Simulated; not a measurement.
Methyldiphenylsulfonium nonaflate, `C[S+](c1ccccc1)c1ccccc1.O=S(=O)([O-])C(F)(F)C(F)(F)C(F)(F)C(F)(F)F`, relaxed as a singlet with RKS r2SCAN-D4/def2-SVP, starting from the GFN2-xTB geometry. Force threshold 0.03 eV/Å.

Single mean-field runs in def2-SVP are fitted with def2-universal-jkfit.

Start:

Cartesian coordinates in Å:
```
C 0.021 -1.587 -2.052
S -0.342 -0.388 -0.751
C -0.170 1.070 -1.825
C -1.046 1.370 -2.856
C -0.814 2.488 -3.640
C 0.283 3.297 -3.392
C 1.154 2.993 -2.358
C 0.927 1.877 -1.569
C -2.138 -0.424 -0.673
C -2.765 0.719 -0.196
C -4.140 0.734 -0.048
C -4.881 -0.395 -0.356
C -4.245 -1.541 -0.803
C -2.868 -1.563 -0.961
H -0.632 -1.420 -2.902
H -0.098 -2.573 -1.620
H 1.063 -1.433 -2.310
H -1.908 0.746 -3.042
H -1.495 2.726 -4.443
H 0.460 4.166 -4.007
H 2.006 3.625 -2.162
H 1.591 1.615 -0.759
H -2.175 1.586 0.057
H -4.629 1.623 0.319
H -5.953 -0.388 -0.231
H -4.819 -2.428 -1.023
H -2.374 -2.465 -1.277
O 1.518 -3.428 1.638
S 0.983 -2.216 1.120
O 1.816 -1.438 0.232
O -0.402 -2.266 0.658
C 0.813 -1.060 2.620
F 0.383 0.139 2.145
F -0.169 -1.521 3.418
C 2.085 -0.869 3.443
F 2.434 -2.032 4.015
F 1.876 0.000 4.470
C 3.293 -0.355 2.612
F 3.862 -1.369 1.948
F 2.916 0.575 1.713
C 4.389 0.298 3.513
F 5.511 0.466 2.819
F 4.003 1.496 3.943
F 4.674 -0.450 4.571
```

| step | energy (eV) | largest force component (eV/Å) | SCF passes |
| --- | --- | --- | --- |
| 1 | -70033.4801 | 2.522 | 20 |
| 2 | -70033.9234 | 1.255 | 22 |
| 3 | -70033.9953 | 0.324 | 21 |
| 4 | -70034.0088 | 0.139 | 21 |
| 5 (rejected) | -70033.8494 | 1.274 | 21 |
| 6 | -70034.0173 | 0.078 | 20 |
| 7 | -70034.0206 | 0.079 | 20 |
| 8 | -70034.0272 | 0.120 | 19 |
| 9 | -70034.0306 | 0.149 | 20 |
| 10 | -70034.0336 | 0.117 | 20 |
| 11 | -70034.0386 | 0.119 | 20 |
| 12 | -70034.0421 | 0.109 | 20 |
| 13 | -70034.0458 | 0.217 | 20 |
| 14 | -70034.0508 | 0.199 | 20 |
| 15 | -70034.0565 | 0.143 | 20 |
| 16 | -70034.0645 | 0.118 | 20 |
| 17 | -70034.0680 | 0.205 | 20 |
| 18 | -70034.0746 | 0.118 | 21 |
| 19 | -70034.0796 | 0.069 | 20 |
| 20 | -70034.0856 | 0.108 | 20 |
| 21 | -70034.0892 | 0.115 | 19 |
| 22 | -70034.0927 | 0.097 | 20 |
| 23 | -70034.0967 | 0.070 | 19 |
| 24 | -70034.0981 | 0.076 | 19 |
| 25 | -70034.0994 | 0.068 | 21 |
| 26 | -70034.1004 | 0.026 | 21 |
| 27 | -70034.1012 | 0.025 | 20 |
| 28 | -70034.1015 | 0.039 | 19 |
| 29 | -70034.1018 | 0.023 | 15 |

Force components are those of the run's own axes.

End:

```xyz
44

C    -0.472   -1.714   -2.078
S    -0.760   -0.479   -0.787
C    -0.204    1.035   -1.550
C    -0.490    1.402   -2.872
C     0.051    2.588   -3.370
C     0.873    3.382   -2.560
C     1.164    2.993   -1.250
C     0.630    1.809   -0.734
C    -2.561   -0.397   -0.772
C    -3.321    0.649   -1.303
C    -4.712    0.604   -1.160
C    -5.321   -0.466   -0.499
C    -4.542   -1.493    0.045
C    -3.151   -1.461   -0.073
H    -1.049   -1.473   -2.980
H    -0.768   -2.669   -1.624
H     0.615   -1.709   -2.231
H    -1.125    0.779   -3.507
H    -0.165    2.890   -4.399
H     1.299    4.306   -2.961
H     1.823    3.602   -0.625
H     0.874    1.467    0.275
H    -2.845    1.494   -1.805
H    -5.319    1.417   -1.568
H    -6.409   -0.492   -0.393
H    -5.015   -2.320    0.583
H    -2.518   -2.233    0.379
O     2.166   -3.398    1.267
S     1.216   -2.351    0.896
O     1.684   -1.364   -0.126
O    -0.197   -2.782    0.683
C     1.060   -1.289    2.429
F     0.371   -0.156    2.122
F     0.349   -1.963    3.352
C     2.376   -0.866    3.125
F     2.949   -1.947    3.670
F     2.029   -0.012    4.127
C     3.431   -0.140    2.256
F     4.043   -1.020    1.459
F     2.834    0.819    1.508
C     4.527    0.578    3.089
F     5.518    0.936    2.269
F     4.044    1.676    3.668
F     5.018   -0.230    4.027
```

By distances, no bond broke or formed. The bond that changes most is S29–O30, from 1.45 to 1.50 Å (atoms count from 1).

The force fell under the threshold at step 26, but the optimiser went on. No frequencies were taken in this run, so the end may be a saddle point.

It took 2.4 min on 2 threads of AMD EPYC 7R13 on a shared host and a share (18 GiB) of an NVIDIA H100 80GB HBM3, peak host memory 1.1 GiB.
